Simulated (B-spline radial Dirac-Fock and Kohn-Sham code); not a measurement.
# Auger decay of the 4f5/2 hole in Cm

System: neutral curium in the configuration [Rn] 5f5 6d3 7s2 (an excited configuration).

Calculated with a radial atomic solver, using a relativistic independent-particle model: LDA orbitals of the hole state, radiative multipoles to third order, Auger rates from the Coulomb interaction with a continuum orbital, Dirac-Fock energies. Kinetic energies are configuration averages from the vacuum level; the two-hole energies are estimated from single-hole states.

```tsv
transition	kinetic energy (eV)	width (meV)	share (%)
N6-O2O4	10.85	5.46	1.3
N6-O2O5	19.67	9.13	2.2
N6-O1O6	64.93	27.7	6.7
N6-O1O7	66.55	5.01	1.2
N6-O3O4	82.10	39.7	9.7
N6-O2P1	90.64	6.36	1.5
N6-O3O5	94.77	31.2	7.6
N6-O2P2	117.0	3.66	0.9
N6-O2P3	131.1	6.11	1.5
N6-O2O6	140.7	26.7	6.5
N6-O2O7	142.0	5.46	1.3
N6-O4O4	196.5	5.22	1.3
N6-O4O5	207.4	11.1	2.7
N6-O3O6	213.6	42.2	10.3
N6-O5O5	218.9	2.75	0.7
N6-O4P2	303.6	3.74	0.9
N6-O4O6	328.5	38.3	9.3
N6-O4O7	329.4	5.28	1.3
N6-O5O6	339.0	56.5	13.8
N6-O6P1	407.3	5.20	1.3
N6-O6P2	433.2	4.78	1.2
N6-O6P3	447.2	6.93	1.7
N6-O6O6	458.1	9.90	2.4
N6-O6O7	459.7	16.4	4.0
```

The listed channels hold 91 % of the non-radiative rate. Summed by principal shells, of 0.411 eV in all: NOO 83.3 %, NOP 15.8 %, NOQ 0.5 %, NPP 0.2 %.
